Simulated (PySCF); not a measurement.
Vertical excitations of a molecule C2H5FO2Si from TDA-PBE/def2-SVPD run with PySCF 2.14.0, as energy in eV (oscillator strength): 6.20 (0.006), 6.34 (0.024), 6.86 (0.057), 7.01 (0.017), 7.07 (0.036), 7.31 (0.063), 7.34 (0.002), 7.53 (0.000), 7.73 (0.001), 7.87 (0.002). Lowest triplet (TDA): 5.74 eV. Geometry: B3LYP-D3(BJ)/def2-SVP. Other conformers were not sampled.

**Question.** Which structure fits?
A. FC1([SiH3])OCO1
B. C=CO[Si@H](O)F
C. FC[SiH]1OCO1
D. CC(=O)[Si@H](O)F

**Answer.** A, FC1([SiH3])OCO1
